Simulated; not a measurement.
Values are calculated unless marked as measured or tabulated.
Task: These are the eigenvalues of the occupied orbitals of an atom or ion with whole-number occupations (hartree). Level of theory: Dirac Kohn-Sham, exchange-only PBE, spin-unpolarised, spherical densities, finite nucleus; Fermi nuclear charge, rms radius of each element as measured or else 0.836 A^(1/3) + 0.57 fm (a radial shooting solver on a logarithmic mesh with Libxc functionals).

| orbital | eigenvalue |
|---|---|
| 1s1/2 | -6231.434 |
| 2s1/2 | -1247.851 |
| 2p1/2 | -1213.265 |
| 2p3/2 | -904.9708 |
| 3s1/2 | -338.5658 |
| 3p1/2 | -321.9463 |
| 3p3/2 | -248.1859 |
| 3d3/2 | -222.1358 |
| 3d5/2 | -208.8245 |
| 4s1/2 | -102.3932 |
| 4p1/2 | -94.41425 |
| 4p3/2 | -73.74074 |
| 4d3/2 | -61.26392 |
| 4d5/2 | -57.76357 |
| 4f5/2 | -41.37567 |
| 4f7/2 | -40.36308 |
| 5s1/2 | -33.65236 |
| 5p1/2 | -30.16547 |
| 5p3/2 | -24.29835 |
| 5d3/2 | -19.13459 |
| 5d5/2 | -18.24126 |
| 6s1/2 | -13.42147 |
| 5f5/2 | -12.09752 |
| 6p1/2 | -12.05764 |
| 6p3/2 | -10.42253 |

Which element is it, and in what charge state? The configuration may be excited. Open shells, if any, fill j = l - 1/2 first.

Result: Z = 107, bohrium, charge +15: Bh15+ in [Rn] 5f6. The list shows which subshells hold electrons but not how many an open one holds; the 1s level, -6231.4 hartree, gives Z - s = 111.6 by -(Z - s)^2/2, which with screening and relativity narrows Z to a few neighbours, and the depths of the outer levels then fix element, charge and occupations together.

The run behind this needed 0.17 s of wall time on one thread (processor not recorded).
